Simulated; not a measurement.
Nudged elastic band run: Cl₂H₂OSn

input.yaml

```yaml
crystal:
  periodic: [false, false, false]
  atoms:
    - { symbol: Sn, position_ang: [0.185491, -0.08749, 0.486608] }
    - { symbol: H, position_ang: [-0.253677, 0.106187, 2.099207] }
    - { symbol: O, position_ang: [2.10567, -0.307425, 0.349392] }
    - { symbol: H, position_ang: [2.497877, -0.457837, -0.49829] }
    - { symbol: Cl, position_ang: [-0.43359, 1.74694, -0.815992] }
    - { symbol: Cl, position_ang: [-0.83197, -1.952475, -0.480725] }
basis:
  gaussian: { orbitals: def2-SVP }
hamiltonian:
  xc: hf
neb:
  order_check: false
  images: 9
  f_tol: 0.03
  max_iterations: 60
  final_atoms:
    - { symbol: Sn, position_ang: [-0.7753735, 0.55242398, 0.72048837] }
    - { symbol: H, position_ang: [1.53117354, -1.16350553, 0.75053839] }
    - { symbol: O, position_ang: [1.5236689, -0.22173397, 0.88840907] }
    - { symbol: H, position_ang: [2.00868672, 0.16038705, 0.16380312] }
    - { symbol: Cl, position_ang: [0.08572047, 1.46533365, -1.36690419] }
    - { symbol: Cl, position_ang: [-1.10407513, -1.74500518, -0.01613476] }
  initial_path:
    images:
      - { positions_ang: [[0.185491, -0.08749, 0.486608], [-0.253677, 0.106187, 2.099207], [2.10567, -0.307425, 0.349392], [2.497877, -0.457837, -0.49829], [-0.43359, 1.74694, -0.815992], [-0.83197, -1.952475, -0.480725]] }
      - { positions_ang: [[0.1482437, -0.07147022, 0.38851655], [0.01316967, 0.08757863, 2.00068589], [2.09692955, -0.24190925, 0.40684794], [2.47636335, -0.55200062, -0.29336685], [-0.57776834, 1.78590454, -0.81722969], [-0.88713692, -1.96020307, -0.54525384]] }
      - { positions_ang: [[0.1109964, -0.05545045, 0.2904251], [0.28001634, 0.06897026, 1.90216477], [2.08818909, -0.17639351, 0.46430389], [2.45484969, -0.64616425, -0.08844369], [-0.72194669, 1.82486908, -0.81846739], [-0.94230385, -1.96793114, -0.60978267]] }
      - { positions_ang: [[0.07374911, -0.03943067, 0.19233364], [0.54686302, 0.0503619, 1.80364366], [2.07944864, -0.11087776, 0.52175983], [2.43333604, -0.74032787, 0.11647946], [-0.86612503, 1.86383361, -0.81970508], [-0.99747077, -1.97565921, -0.67431151]] }
      - { positions_ang: [[0.03650181, -0.02341089, 0.09424219], [0.81370969, 0.03175353, 1.70512254], [2.07070819, -0.04536202, 0.57921577], [2.41182239, -0.8344915, 0.32140262], [-1.01030338, 1.90279815, -0.82094277], [-1.05263769, -1.98338727, -0.73884035]] }
      - { positions_ang: [[-0.00074549, -0.00739112, -0.00384926], [1.08055636, 0.01314516, 1.60660143], [2.06196774, 0.02015373, 0.63667171], [2.39030873, -0.92865512, 0.52632577], [-1.15448172, 1.94176269, -0.82218047], [-1.10780462, -1.99111534, -0.80336919]] }
      - { positions_ang: [[-0.15567109, 0.1045719, 0.14101827], [1.1706798, -0.22218498, 1.43538882], [1.95430797, -0.02822381, 0.68701918], [2.31398433, -0.71084669, 0.45382124], [-0.90644128, 1.84647688, -0.93112521], [-1.10705872, -1.94189331, -0.6459223]] }
      - { positions_ang: [[-0.3105967, 0.21653492, 0.28588579], [1.26080323, -0.45751512, 1.26417621], [1.8466482, -0.07660135, 0.73736666], [2.23765993, -0.49303825, 0.38131671], [-0.65840084, 1.75119108, -1.04006996], [-1.10631282, -1.89267128, -0.48847542]] }
      - { positions_ang: [[-0.4655223, 0.32849794, 0.43075332], [1.35092667, -0.69284525, 1.09296361], [1.73898843, -0.12497889, 0.78771413], [2.16133553, -0.27522982, 0.30881218], [-0.41036041, 1.65590527, -1.1490147], [-1.10556693, -1.84344924, -0.33102853]] }
      - { positions_ang: [[-0.6204479, 0.44046096, 0.57562084], [1.44105011, -0.92817539, 0.921751], [1.63132866, -0.17335643, 0.8380616], [2.08501113, -0.05742138, 0.23630765], [-0.16231997, 1.56061946, -1.25795945], [-1.10482103, -1.79422721, -0.17358164]] }
      - { positions_ang: [[-0.7753735, 0.55242398, 0.72048837], [1.53117354, -1.16350553, 0.75053839], [1.5236689, -0.22173397, 0.88840907], [2.00868672, 0.16038705, 0.16380312], [0.08572047, 1.46533365, -1.36690419], [-1.10407513, -1.74500518, -0.01613476]] }
```

Run as:

```bash
$ dft run input.yaml --threads 1 --pin off --max-ram 2048MiB --backend cpu --events-out ev --progress --plain --runs-dir out
```

Output, in part (warnings, iteration lines, the closing report on the highest movable image, with atoms numbered from 0):

```
NEB end point (image 0): max|allowed force component| = 7.438e-3 eV/Å (the criterion of neb.relax_end_points is 1.000e-2)
NEB end point (image 10): max|allowed force component| = 1.127e-2 eV/Å (the criterion of neb.relax_end_points is 1.000e-2)
NEB iter   1: max|band force component| = 3.846e1 eV/Å  barrier→ = 8.6515 eV  barrier← = 9.6953 eV  Δτ_max = 0.1980 Å  (331 SCF iters)
NEB iter   2: max|band force component| = 1.884e1 eV/Å  barrier→ = 3.9733 eV  barrier← = 5.0170 eV  Δτ_max = 0.2000 Å  (301 SCF iters)
NEB iter   3: max|band force component| = 8.098e0 eV/Å  barrier→ = 2.6608 eV  barrier← = 3.7045 eV  Δτ_max = 0.1905 Å  (286 SCF iters)
NEB iter   4: max|band force component| = 3.002e0 eV/Å  barrier→ = 2.1457 eV  barrier← = 3.1894 eV  Δτ_max = 0.1913 Å  (280 SCF iters)
NEB iter   5: max|band force component| = 2.975e0 eV/Å  barrier→ = 2.3732 eV  barrier← = 3.4170 eV  Δτ_max = 0.0999 Å  (262 SCF iters)
NEB iter   6: max|band force component| = 1.260e0 eV/Å  barrier→ = 2.2465 eV  barrier← = 3.2902 eV  Δτ_max = 0.1961 Å  (250 SCF iters)
NEB iter   7: max|band force component| = 6.432e-1 eV/Å  barrier→ = 2.6816 eV  barrier← = 3.7254 eV  Δτ_max = 0.1937 Å  (258 SCF iters)
NEB iter   8: max|band force component| = 8.994e-1 eV/Å  barrier→ = 2.8711 eV  barrier← = 3.9148 eV  Δτ_max = 0.1000 Å  (256 SCF iters)
NEB iter   9: max|band force component| = 5.382e-1 eV/Å  barrier→ = 2.7541 eV  barrier← = 3.7978 eV  Δτ_max = 0.0978 Å  (249 SCF iters)
NEB iter  10: max|band force component| = 8.585e-1 eV/Å  barrier→ = 2.7683 eV  barrier← = 3.8120 eV  CI = image 4  Δτ_max = 0.0888 Å  (246 SCF iters)
NEB iter  11: max|band force component| = 1.574e-1 eV/Å  barrier→ = 2.7914 eV  barrier← = 3.8352 eV  CI = image 4  Δτ_max = 0.0180 Å  (253 SCF iters)
NEB iter  12: max|band force component| = 1.168e-1 eV/Å  barrier→ = 2.7893 eV  barrier← = 3.8330 eV  CI = image 4  Δτ_max = 0.0320 Å  (253 SCF iters)
NEB iter  13: max|band force component| = 6.596e-2 eV/Å  barrier→ = 2.7862 eV  barrier← = 3.8300 eV  CI = image 4  Δτ_max = 0.0378 Å  (252 SCF iters)
NEB iter  14: max|band force component| = 6.035e-2 eV/Å  barrier→ = 2.7839 eV  barrier← = 3.8276 eV  CI = image 4  Δτ_max = 0.0374 Å  (260 SCF iters)
NEB iter  15: max|band force component| = 3.329e-2 eV/Å  barrier→ = 2.7827 eV  barrier← = 3.8264 eV  CI = image 4  Δτ_max = 0.0334 Å  (228 SCF iters)
NEB iter  16: max|band force component| = 1.530e-2 eV/Å  barrier→ = 2.7822 eV  barrier← = 3.8259 eV  CI = image 4  Δτ_max = 0.0000 Å  (540 SCF iters)
Total energy: -32871.86379478 eV, -1208.0187131085 hartree
Atom 0 at    -0.231317     0.024342     0.408921 Å, force     0.005776     0.004939     0.003254 eV/Å
Atom 1 at     0.955371    -0.094593     1.734991 Å, force     0.004053     0.002329    -0.003023 eV/Å
Atom 2 at     1.842653    -0.115388     0.547380 Å, force    -0.016362    -0.015247    -0.001280 eV/Å
Atom 3 at     2.536045    -0.679713     0.220364 Å, force     0.007710     0.009808     0.002830 eV/Å
Atom 4 at    -0.828106     1.783774    -1.023034 Å, force     0.000296    -0.000081    -0.000179 eV/Å
Atom 5 at    -1.004844    -1.870522    -0.748422 Å, force    -0.001473    -0.001748    -0.001602 eV/Å
Dipole moment:     0.203808    -0.157805     0.499406 e Å
```

It converged. Neighbouring images differ by up to 2.7 eV, so the band resolves the path poorly. A vibrational analysis at the climbing image gives one clearly imaginary mode, 1830i cm⁻¹: a first-order saddle point. The orbitals stay closed-shell, which can raise the energy where a bond breaks towards radicals; this wasn't checked here.

Final band (atoms are numbered from 1 in the order of the input):

| image | path coordinate (Å) | energy (eV) | Sn1–H2 (Å) | H2–O3 (Å) |
| --- | --- | --- | --- | --- |
| 0 | 0.00 | 0.00 | 1.68 | 2.97 |
| 1 | 0.57 | 0.04 | 1.68 | 2.96 |
| 2 | 1.14 | 0.24 | 1.68 | 2.72 |
| 3 | 1.71 | 1.31 | 1.68 | 2.10 |
| 4 | 2.27 | 2.78 | 1.78 | 1.48 |
| 5 | 2.87 | 0.05 | 2.20 | 0.99 |
| 6 | 3.48 | -0.80 | 2.85 | 0.95 |
| 7 | 4.08 | -0.93 | 3.10 | 0.95 |
| 8 | 4.68 | -0.95 | 3.08 | 0.95 |
| 9 | 5.28 | -1.01 | 3.02 | 0.95 |
| 10 | 5.88 | -1.04 | 2.87 | 0.95 |

Run time: 4.1 min on 1 thread of Arm Neoverse V2 (shared host), peak memory 0.19 GiB.
